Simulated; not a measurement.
The curium ion Cm+, configuration [Rn] 5f6.5 6d0.5 7s2 (fractional occupations, a model configuration). Calculated with a radial shooting solver on a logarithmic mesh with Libxc functionals: scalar-relativistic Kohn-Sham, PBE, spin-polarised, spherical densities, finite nucleus; open shells are filled with parallel spins first (spin-orbit coupling, left out, can overturn this in heavy ions); Fermi nuclear charge, rms radius 5.8153 fm.

Normalised radial functions P(r) = r R(r), r in bohr:

```
   r/bohr * 6p down, o 5f down, + 7s down (the largest magnitude, 0.974, reaches the edge; | marks zero, & curves that meet)
0.0007229                             &+
0.0008415                             &+
0.0009876                             &+
 0.001159                             &+
  0.00136                             &+
 0.001583                             &+
 0.001858                             &+
  0.00218                             &+
 0.002559                             &+
 0.002979                             &+
 0.003496                             o&
 0.004102                             o&
 0.004814                             o&
 0.005604                             o&
 0.006576                             o&
 0.007717                             o+*
 0.009056                             o+*
  0.01054                             o+*
  0.01237                             &  *
  0.01452                             &  *
  0.01704                            +o   *
  0.01999                            +o   *
  0.02328                            +o    *
  0.02732                           + o    *
  0.03206                           + o    *
  0.03762                           + o   *
  0.04379                           + |o *
  0.05139                            +|&
  0.06031                            *+ o
  0.07077                          *  |+ o
  0.08239                        *    | + o
  0.09669                       *     |  + o
   0.1135                       *     |  +   o
   0.1332                         *   |+       o
    0.155                            *+          o
   0.1819                           + |   *        o
   0.2135                         +   |      *      o
   0.2505                         +   |        *   o
   0.2916                           + |       *  o
   0.3422                             |+ *  o
   0.4016                         *   o   +
   0.4713                  *  o       |    +
   0.5531              o *            |    +
   0.6439        o         *          | +
   0.7556    o                    * + |
   0.8867  o                    +     |    *
    1.041   o                +        |              *
    1.211     o               +       |                     *
    1.422         o               +   |                        *
    1.668             o               | +                     *
    1.958                 o           |       +           *
    2.279                    o        |            + *
    2.674                       o     |         *     +
    3.138                         o   |     *          +
    3.683                           o |  *            +
    4.288                            o|*           +
    5.032                            o*        +
    5.905                             &     +
    6.929                             &  +
    8.067                             &+
    9.466                             &+
    11.11                             &
```

6p down: eigenvalue -33.279 eV, 4 radial nodes at r = 0.0562, 0.159, 0.364, 0.815 bohr, <r> = 1.68 bohr, 90 % of the charge inside 2.42 bohr. 5f down (empty): eigenvalue -14.142 eV, 1 radial node at r = 0.400 bohr, <r> = 1.22 bohr, 90 % of the charge inside 1.96 bohr. 7s down: eigenvalue -10.431 eV, 6 radial nodes at r = 0.0142, 0.0590, 0.152, 0.331, 0.696, 1.60 bohr, <r> = 3.49 bohr, 90 % of the charge inside 5.02 bohr.

The calculation behind this took 0.36 s on one thread (processor not recorded).
